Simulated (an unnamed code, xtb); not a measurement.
PBE against PBE0 for Ga(OH)3, multiplicity 1. Each level is taken at its own relaxed geometries (xtb for GFN2-xTB; the unnamed code for the rest; where no basis is named, def2-TZVP; correlated levels with the program's default frozen cores; DFT functionals carry a dispersion term only where D3 is named).

The structure compared is the lowest at PBE0 among those that both levels reach and that pass the checks made (modes over 15 cm⁻¹, clear bonding, no singlet with degenerate open orbitals and, where defined, T1 under 0.022 for singlets or 0.03 for open shells and <S²> within 0.1 of the pure value). Its geometry at PBE0:

```xyz
7

Ga    -0.0018     0.0000    -0.0001
O     -0.8492     0.0000     1.5591
H     -1.8052     0.0000     1.4718
O     -0.9239     0.0000    -1.5164
H     -0.3650     0.0000    -2.2971
O      1.7723     0.0000    -0.0449
H      2.1729     0.0000     0.8275
```
Charge 0, spin multiplicity 1.

| quantity | GFN2-xTB | PBE | PBE0 | MP2 | PBE − PBE0 |
|---|---|---|---|---|---|
| [OH][Ga]([OH])[OH] (Cs) above [OH][Ga]([OH])[OH] (C3h) [another conformation or arrangement] (kcal/mol) | 3.8 | 1.6 | 1.8 | 1.9 | -0.2 |
| mean O–Ga bond (Å) | 1.739 | 1.798 | 1.775 | 1.777 | +0.023 |
| mean O–H bond (Å) | 0.957 | 0.972 | 0.960 | 0.965 | +0.012 |
| highest mode (cm⁻¹) | 3624 | 3726 | 3900 | 3847 | -174 |
| harmonic zero-point energy (kcal/mol) | 22.91 | 24.64 | 25.68 | 25.41 | -1.04 |

Energy differences are electronic, without zero-point terms. The ab initio and DFT runs are restricted. MP2 started from a stationary point reached with PBE/def2-TZVP. Only some starts were tried; other isomers or loose complexes may lie lower. Modes are matched by rank, not by symmetry. 

PBE0 is itself an approximate functional, so these are differences between two approximations. Differences are taken before rounding.
Bonds are judged by distance (1.2 times the sum of covalent radii, 1.32 for bridging hydrogen, 1.5 where pieces are held stiffly; atoms across a flat four-ring of two O, N, S or halogen bridges, and doubly bridged s-block atoms, are not joined).
